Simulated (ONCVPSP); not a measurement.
**Fr (Z = 87): excitation energies, all-electron against ONCV**

ONCVPSP 4.0.1 input, shortened (lines: element, Z, core and valence counts, functional; n l f; lmax; l rc ep ncon nbas qcut; lloc lpopt rc5 dvloc0; l nproj debl; icmod fcfact rcfact), LDA (Perdew-Zunger), scalar-relativistic:

```
  Fr 87.00   13    3        3      upf
    1    0    2.00
    2    0    2.00
    2    1    6.00
    3    0    2.00
    3    1    6.00
    3    2   10.00
    4    0    2.00
    4    1    6.00
    4    2   10.00
    4    3   14.00
    5    0    2.00
    5    1    6.00
    5    2   10.00
    6    0    2.00
    6    1    6.00
    6    2    1.00
    2
    0    2.45    0.00    4    9    4.90
    1    2.55    0.00    4    9    2.60
    2    4.00    0.00    3    7    2.40
    4    5    1.60    0.00
    0    2    2.30
    1    1    1.40
    2    2    3.00
    3    1.50    1.20
```

Energies are relative to the spin-unpolarised reference configuration 6s2 6p6 6d1; without spin polarisation the order of configurations can differ from experiment. Not all tests gave a result: 1 of 4 tests not solved or not reliable.

```json
{"valence configuration": "6s2 6p6 6d0 7s1", "charge": "0", "ΔE all-electron (eV)": "-1.992", "error AE − PS (meV)": "+1.9"}
{"valence configuration": "6s2 6p6 6d0", "charge": "+1", "ΔE all-electron (eV)": "2.201", "error AE − PS (meV)": "+1.7"}
{"valence configuration": "6s2 6p6 6d0 7s0.5", "charge": "+0.5", "ΔE all-electron (eV)": "-0.365", "error AE − PS (meV)": "+1.7"}
```

Levels in the configuration 6s2 6p6 6d0:

| level | all-electron (eV) | pseudo (eV) |
| --- | --- | --- |
| 6s | -34.048 | -34.028 |
| 6p | -17.611 | -17.599 |

Note: ghosts flagged at negative energy: s at -50.7 eV, p at -10.1 eV; GHOST(+) flagged for d at 85.1 eV. A true bound ghost makes a file unfit for plane-wave use.

Run time: the ONCVPSP run behind this took 5.4 s of wall time on one thread (processor not recorded).
